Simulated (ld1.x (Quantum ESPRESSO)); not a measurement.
## Transferability test, PAW potential for nitrogen

ld1.x (Quantum ESPRESSO) 7.5 input, shortened:

```
&input
   title='N', zed=7., rel=2, dft='PBESOL', iswitch=3,
   config='[He] 2s2 2p2.5 3d-2', rel_dist='average'
 /
 &inputp
   pseudotype=3, lpaw=.true., tm=.true., lloc=-1, rcloc=1.05,
   nlcc=.true., new_core_ps=.true., rcore=0.70,
   which_augfun='BESSEL', rmatch_augfun=0.50
 /
6
2S  1  0   2.00   0.00  0.55  0.75  0.0
2S  1  0   0.00  -1.00  0.55  0.75  0.0
2P  2  1   2.50   0.00  0.90  1.10  0.0
2P  2  1   0.00  -0.05  0.90  1.10  0.0
3D  3  2  -2.00   0.45  0.95  1.00  0.0
3D  3  2  -2.00   1.90  0.95  1.00  0.0
 &test
   configts(1)='2s2 2p2.5'
 /
```

Open shells are filled in proportion to 2j + 1 (rel_dist='average').

Energies are relative to the spin-unpolarised reference configuration 2s2 2p2.5; without spin polarisation the order of configurations can differ from experiment.

```
valence configuration  charge  ΔE all-electron (eV)  error AE − PS (meV)
              2s2 2p3       0                -5.063                  0.0
              2s2 2p2      +1                 8.458                 -0.1
              2s2 2p1      +2                37.195                 -2.0
              2s1 2p3      +1                20.173                 -0.9
              2s0 2p5       0                17.833                 -1.3
            2s2 2p3.3    -0.3                -6.667                  0.0
              2s1 2p0      +4               161.597                  -39
```

Levels in the configuration 2s2 2p3.3:

```csv
level,all-electron (eV),pseudo (eV)
2s j=1/2,-15.002,-15.002
2p j=1/2,-3.737,-3.737
2p j=3/2,-3.719,-3.719
```

The ghost test of this file was not conclusive.

The run behind this took 1.8 s of wall time on one thread (processor not recorded).
